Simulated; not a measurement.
Results of a calculation; reference values are marked as such.
The astatine ion At3+, configuration [Xe] 4f14 5d10 6p2 5f2 (not the ground configuration).

Level of theory: Dirac Kohn-Sham, PBE, spin-unpolarised, spherical densities, finite nucleus; open shells are shared between the two j in proportion to 2j + 1; Fermi nuclear charge, rms radius 5.5391 fm (a radial shooting solver on a logarithmic mesh with Libxc functionals).

Energy parts (eV):
| part | energy |
|---|---|
| total | -623546.01 |
| kinetic | 735101.81 |
| electron-nucleus | -1582772.43 |
| Hartree | 235400.41 |
| exchange-correlation | -11275.80 |

Orbitals (lengths in bohr, moments of r in powers of bohr; <r^-3> diverges for s and p1/2; r(90%) holds 90 % of the orbital's charge):
orbital	occ.	eigenvalue (eV)	<r^4>	<1/r>	r(90%)	<r^-3>
1s1/2	2	-95708.03	2.957e-07	107.1	0.0281	-
2s1/2	2	-17365.21	0.00004170	26.67	0.100	-
2p1/2	2	-16709.99	0.00002434	26.64	0.0872	-
2p3/2	4	-14110.20	0.00004101	20.80	0.0995	26570
3s1/2	2	-4263.139	0.001496	9.767	0.244	-
3p1/2	2	-3964.257	0.001286	9.681	0.235	-
3p3/2	4	-3378.188	0.001886	8.150	0.259	6370
3d3/2	4	-2888.319	0.001222	8.051	0.233	1123
3d5/2	6	-2765.057	0.001368	7.719	0.239	901.6
4s1/2	2	-1031.035	0.03196	4.163	0.521	-
4p1/2	2	-899.4800	0.03329	4.054	0.527	-
4p3/2	4	-753.1128	0.04770	3.526	0.576	1601
4d3/2	4	-539.0659	0.05330	3.335	0.595	259.0
4d5/2	6	-511.7611	0.05917	3.219	0.610	202.9
4f5/2	6	-232.8417	0.07859	2.907	0.653	46.56
4f7/2	8	-226.3423	0.08301	2.863	0.661	43.97
5s1/2	2	-220.6238	0.6902	1.771	1.12	-
5p1/2	2	-173.5288	0.8890	1.654	1.19	-
5p3/2	4	-143.6219	1.310	1.461	1.32	323.9
5d3/2	4	-76.2152	2.879	1.209	1.61	38.83
5d5/2	6	-72.2060	3.262	1.168	1.66	29.88
6p1/2	0.666667	-38.1615	33.06	0.6250	2.96	-
6p3/2	1.33333	-33.6866	47.90	0.5608	3.24	48.42
5f5/2	0.857143	-15.6802	106.8	0.5207	4.02	1.221
5f7/2	1.14286	-15.5259	112.3	0.5114	4.07	1.130

The highest occupied level is 5f7/2 at -15.526 eV. The density falls to 0.001 e/bohr^3 at r = 4.26 bohr.

The calculation behind this took 0.25 s of wall time on one thread (processor not recorded).
